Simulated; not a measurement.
Results of a calculation; reference values are marked as such.
Species: the seaborgium ion Sg2+. Configuration: [Rn] 5f14 6d3 7s1.

Level of theory: Dirac Kohn-Sham, LDA (Slater exchange, Perdew-Wang correlation), spin-unpolarised, spherical densities, point nucleus; open shells fill j = l - 1/2 first (a radial shooting solver on a logarithmic mesh with Libxc functionals).

Energy parts (eV):
part                       energy
total                 -1110427.95
kinetic                1518274.10
electron-nucleus      -3013371.56
Hartree                 401261.65
exchange-correlation    -16592.14

Orbitals (lengths in bohr, moments of r in powers of bohr; <r^-3> diverges for s and p1/2; r(90%) holds 90 % of the orbital's charge):
| orbital | occ. | eigenvalue (eV) | <r^-3> | <r^4> | <1/r> | r(90%) |
|---|---|---|---|---|---|---|
| 1s1/2 | 2 | -165837.7 | - | 8.697e-08 | 165.6 | 0.0205 |
| 2s1/2 | 2 | -32830.93 | - | 0.00001087 | 43.40 | 0.0715 |
| 2p1/2 | 2 | -31766.74 | - | 5.915e-06 | 43.12 | 0.0610 |
| 2p3/2 | 4 | -23778.90 | 59850 | 0.00001510 | 26.91 | 0.0775 |
| 3s1/2 | 2 | -8659.499 | - | 0.0003893 | 15.36 | 0.174 |
| 3p1/2 | 2 | -8182.892 | - | 0.0003215 | 15.20 | 0.167 |
| 3p3/2 | 4 | -6275.217 | 15830 | 0.0006328 | 10.88 | 0.197 |
| 3d3/2 | 4 | -5577.895 | 2858 | 0.0003856 | 10.78 | 0.175 |
| 3d5/2 | 6 | -5231.274 | 1994 | 0.0004609 | 10.07 | 0.183 |
| 4s1/2 | 2 | -2399.845 | - | 0.007438 | 6.551 | 0.362 |
| 4p1/2 | 2 | -2178.204 | - | 0.007323 | 6.417 | 0.361 |
| 4p3/2 | 4 | -1646.722 | 4508 | 0.01322 | 4.939 | 0.418 |
| 4d3/2 | 4 | -1313.765 | 787.9 | 0.01282 | 4.772 | 0.417 |
| 4d5/2 | 6 | -1223.545 | 531.4 | 0.01487 | 4.519 | 0.432 |
| 4f5/2 | 6 | -784.7572 | 141.6 | 0.01287 | 4.297 | 0.419 |
| 4f7/2 | 8 | -758.8613 | 129.6 | 0.01379 | 4.202 | 0.426 |
| 5s1/2 | 2 | -595.6746 | - | 0.1137 | 3.004 | 0.712 |
| 5p1/2 | 2 | -501.3322 | - | 0.1283 | 2.882 | 0.735 |
| 5p3/2 | 4 | -355.5663 | 1227 | 0.2347 | 2.306 | 0.854 |
| 5d3/2 | 4 | -221.8784 | 188.6 | 0.3354 | 2.093 | 0.936 |
| 5d5/2 | 6 | -200.8060 | 124.2 | 0.3965 | 1.988 | 0.976 |
| 6s1/2 | 2 | -108.2320 | - | 2.418 | 1.274 | 1.53 |
| 6p1/2 | 2 | -77.9067 | - | 3.584 | 1.150 | 1.69 |
| 6p3/2 | 4 | -52.5203 | 197.4 | 8.012 | 0.9038 | 2.07 |
| 5f5/2 | 6 | -48.7392 | 21.20 | 1.378 | 1.541 | 1.32 |
| 5f7/2 | 8 | -45.0306 | 18.87 | 1.566 | 1.497 | 1.36 |
| 7s1/2 | 1 | -21.9062 | - | 90.00 | 0.4770 | 3.80 |
| 6d3/2 | 3 | -21.0847 | 16.00 | 35.60 | 0.6360 | 3.02 |
| 6d5/2 | 0 | -19.3698 | 9.868 | 45.20 | 0.5951 | 3.21 |

The highest occupied level is 6d3/2 at -21.085 eV. Summed over all electrons, <r^2> = 60.28 bohr^2, which gives a Langevin (diamagnetic) susceptibility term of -47.7 x 10^-6 cm^3/mol.

The calculation behind this needed 0.26 s (wall time) on one thread (processor not recorded).
